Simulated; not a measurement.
Isolated molecules relaxed with PBE0-D4/def2-TZVP; ΔE leaves out vibrations. CCSD(T)/CBS adds triple-zeta CCSD(T) − MP2 to the extrapolated MP2 energy (def2 sets, frozen cores). This one scheme is used for every species. Functionals use def2-TZVPP. Each species was taken in one conformer, which may not be the lowest. Close contacts that the SMILES don't draw, and that count in the energies: S···B 2.13 Å in `CB[SiH](O)S`.

Consider the cleavage of the B–Si bond: `CB[SiH](O)S` + PH₃ → `CBP` + `O[SiH2]S`.

```csv
level,ΔE (eV)
r2SCAN-D4,-0.52
PBE0-D4,-0.47
r2SCAN,-0.54
HF/def2-QZVPP,-1.14
SCS-MP2/def2-QZVPP,-0.65
HF/CBS(def2),-1.14
MP2/CBS(def2),-0.57
CCSD/CBS(def2),-0.69
```

(1) What does CCSD(T)/CBS give? (Best estimate.)

Largest T1 diagnostic among the species: 0.015.

Results:

(1) Computed: -0.60 eV. The listed levels differ from it by 0.08, 0.13, 0.06, -0.54, -0.05, -0.54, 0.03, -0.09 eV.

In def2-TZVPP, CCSD(T) changes the Hartree–Fock value by +0.56 eV (the triples alone add +0.09 eV) and MP2 changes it by +0.59 eV. The D4 term adds +0.09 eV with B3LYP and +0.05 eV with PBE0; it sums over pairs of atoms, weighted by their polarisabilities, and B3LYP, whose exchange is more repulsive, gets the larger term.

B3LYP here is the variant with VWN-RPA as its local correlation; programs differ in this.

CCSD(T)/CBS has its own doubt, a few kJ/mol and more with outer-core shells, so smaller differences from it don't rank the levels.

Wall times of runs on species here (4 to 12 atoms): PBE0-D4/def2-TZVPP single point (4 runs), 0.65 to 4.7 s each on 2 to 4 threads; PBE0-D4/def2-TZVP vibrational analysis (3 runs), 8.5 s to 1.9 min each on 2 threads. They ran on various AMD EPYC, Arm Neoverse and Intel Xeon processors (where recorded). Some hosts were shared, and the program was a development build.
